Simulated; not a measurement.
Question: These are the eigenvalues of the occupied orbitals of an atom or ion with whole-number occupations (hartree). Calculated with a radial shooting solver on a logarithmic mesh with Libxc functionals: scalar-relativistic Kohn-Sham, PBE, spin-polarised, spherical densities, finite nucleus; Fermi nuclear charge, rms radius of each element as measured or else 0.836 A^(1/3) + 0.57 fm.

| orbital | eigenvalue |
|---|---|
| 1s up | -6889.774 |
| 1s down | -6889.773 |
| 2s up | -1396.001 |
| 2s down | -1396.000 |
| 2p up | -1055.894 |
| 2p down | -1055.894 |
| 3s up | -372.9267 |
| 3s down | -372.9264 |
| 3p up | -282.0646 |
| 3p down | -282.0643 |
| 3d up | -225.7567 |
| 3d down | -225.7565 |
| 4s up | -105.6953 |
| 4s down | -105.6950 |
| 4p up | -76.28424 |
| 4p down | -76.28383 |
| 4d up | -54.85392 |
| 4d down | -54.85348 |
| 4f up | -34.80360 |
| 4f down | -34.80318 |
| 5s up | -26.92834 |
| 5s down | -26.92787 |
| 5p up | -17.17834 |
| 5p down | -17.17775 |
| 5d up | -9.42091 |
| 5d down | -9.42002 |
| 6s up | -4.62347 |
| 6s down | -4.62253 |
| 5f up | -2.31960 |
| 5f down | -2.31853 |
| 6p up | -2.06263 |
| 6p down | -2.06000 |
| 7s up | -0.31639 |
| 6d up | -0.24024 |
| 6d down | -0.22607 |

Which element is it, and in what charge state? The configuration may be excited. Open shells, if any, are filled with parallel spins first.

Answer: Z = 111, roentgenium, charge 0: Rg in [Rn] 5f14 6d10 7s1. The list shows which subshells hold electrons but not how many an open one holds; the 1s level, -6889.8 hartree, gives Z - s = 117.4 by -(Z - s)^2/2, which with screening and relativity narrows Z to a few neighbours, and the depths of the outer levels then fix element, charge and occupations together.

Cost: the run behind this needed 0.3 s on one thread (processor not recorded).
